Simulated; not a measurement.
Reactions of C$_{4}$H$_{14}$GaN$_{3}$ (`C[N](C)[Ga]([NH2])[N](C)C`).

Program: an electronic-structure code. Geometries: PBE0-D4/def2-TZVP. ΔE: electronic, gas phase. CBS: MP2 limit from def2 TZ/QZ plus the TZ coupled-cluster correction, frozen cores. This one scheme is used for every species, atoms too. For atomizations the MP2-based limit and the directly extrapolated one differ by several kJ/mol either way, and by 10 to 25 for some Ge, Se and Sn compounds, so smaller differences from it don't rank the levels. DFT in def2-TZVPP. Open shells (•) are unrestricted, without spin–orbit coupling. Spin–orbit coupling would lower the free atoms: a little for C; clearly for Ga. For Ga outer-core shells are correlated without core-valence functions, so the limit isn't a true one: a few kJ/mol of doubt a bond, and 10 to 20 or more in all where bonds break to atoms. Scalar relativity is left out up to krypton. Each species was taken in one conformer, which may not be the lowest.

| reaction | PBE-D4 (eV) | B2PLYP (eV) | MP2/CBS(def2) (eV) | ωB97M-V (eV) | CCSD(T)/CBS(def2) (eV) |
| --- | --- | --- | --- | --- | --- |
| `C[N](C)[Ga]([NH2])[N](C)C` + H–F → `C[N](C)[Ga]([F])[N](C)C` + NH₃ | -0.69 | -0.76 | -0.58 | -0.71 | -0.61 |
| `C[N](C)[Ga]([NH2])[N](C)C` + H₂O → `C[N](C)[Ga]([NH2])[OH]` + `CNC` | -0.30 | -0.40 | -0.24 | -0.34 | -0.26 |
| `C[N](C)[Ga]([NH2])[N](C)C` + H₂O → `C[N](C)[Ga]([OH])[N](C)C` + NH₃ | -0.28 | -0.32 | -0.23 | -0.28 | -0.24 |
| `C[N](C)[Ga]([NH2])[N](C)C` + H₂S → `C[N](C)[Ga]([NH2])[SH]` + `CNC` | -0.73 | -0.73 | -0.68 | -0.71 | -0.67 |
| `C[N](C)[Ga]([NH2])[N](C)C` + NH₃ → `C[N](C)[Ga]([NH2])[NH2]` + `CNC` | -0.01 | -0.09 | -0.02 | -0.06 | -0.04 |
| `C[N](C)[Ga]([NH2])[N](C)C` + `C[O][AlH][NH2]` → `C[N](C)[Ga]([NH2])[NH2]` + `C[O][AlH][N](C)C` | -0.02 | -0.04 | -0.01 | -0.02 | -0.02 |
| `C[N](C)[Ga]([NH2])[N](C)C` + HCl → `C[N](C)[Ga]([Cl])[N](C)C` + NH₃ | -1.05 | -1.05 | -1.05 | -1.05 | -1.02 |
| `C[N](C)[Ga]([NH2])[N](C)C` + `CNC` → `C[N](C)[Ga]([N](C)C)[N](C)C` + NH₃ | -0.01 | 0.08 | -0.02 | 0.03 | 0.00 |
| `C[N](C)[Ga]([NH2])[N](C)C` → 4 C• + Ga• + 14 H• + 3 N• | 85.06 | 82.52 | 84.38 | 83.53 | 83.47 |

Largest T1 diagnostic: 0.013, for Ga•.

Wall-clock times of runs on species here (2 to 28 atoms): PBE0-D4/def2-TZVPP single point (16 runs), 0.15 to 24 s each on 2 to 4 threads, plus one NVIDIA H100 GPU for 9 of the runs; PBE0-D4/def2-TZVP vibrational analysis (8 runs), 0.8 s to 4.1 min each on 2 threads, plus one NVIDIA H100 GPU for 2 of the runs; wB97M-V/def2-TZVPP single point (16 runs), 0.55 to 20 s each on 2 to 4 threads, plus one NVIDIA H100 GPU for 9 of the runs; PBE0-D4/def2-TZVP relaxation (16 runs), 0.6 to 83 s each on 2 to 4 threads, plus one NVIDIA H100 GPU for 9 of the runs. The processor was AMD EPYC 7R13 (where recorded). Some hosts and some GPUs were shared, and the program was a development build.
